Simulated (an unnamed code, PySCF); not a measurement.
Breaking the C4–H5 bond in CH5Bi (SMILES [CH3][BiH2]) (multiplicity 1 held, fragments rigid). Energies count from the point at 1.088 Å.
Geometry at that point (charge 0, multiplicity 1):
```xyz
7

Bi    -0.1144    -0.1388     0.1427
H      0.1011    -1.4563    -1.0658
H     -1.6344     0.3793    -0.6723
C      1.1592     1.3240    -1.0635
H      0.9950     2.3241    -0.6682
H      0.8759     1.2806    -2.1106
H      2.2039     1.0455    -0.9423
```

R- and RO- levels are restricted; in cc, def2 and unpolarised 6-31G sets they are followed outwards from rest. Unrestricted levels (U-) break spin symmetry where that is lower. Levels need not reach the same state.

Cores are frozen in the correlated methods. Filled d and f shells under p-block atoms count as core. Rows in LANL2DZ carry no dispersion term and start afresh at each structure. LANL2DZ brings its own core potentials from Na on.

The values were computed with the unnamed code; PySCF for LANL2DZ rows. Each number belongs to the level named beside it. In def2 rows elements past Kr take small-core potentials, without spin–orbit coupling.

Problem. One of these levels gives 3.935 eV for the energy at R = 3.481 Å. Which one is it?
A) U-HF/LANL2DZ
B) R-CCSD(T)/def2-TZVPP
C) R-BP86/LANL2DZ
D) U-B3LYP/LANL2DZ

Solution. A, U-HF/LANL2DZ. The others give 6.152 (R-BP86/LANL2DZ), 5.044 (U-B3LYP/LANL2DZ), 4.304 (R-CCSD(T)/def2-TZVPP). This far out, restricted coupled cluster breaks down (its curve turns over or ends too high), so the R-CCSD(T) value reflects a failure of the method and is not the bond's true energy.

Doubts at one or more of the structures used: a spin-contaminated determinant (U-HF/LANL2DZ, U-B3LYP/LANL2DZ); other coupled-cluster roots lie near (R-CCSD(T)/def2-TZVPP); T1 above 0.05 (R-CCSD(T)/def2-TZVPP); a restricted determinant that unrestricted orbitals would lower (R-CCSD(T)/def2-TZVPP).
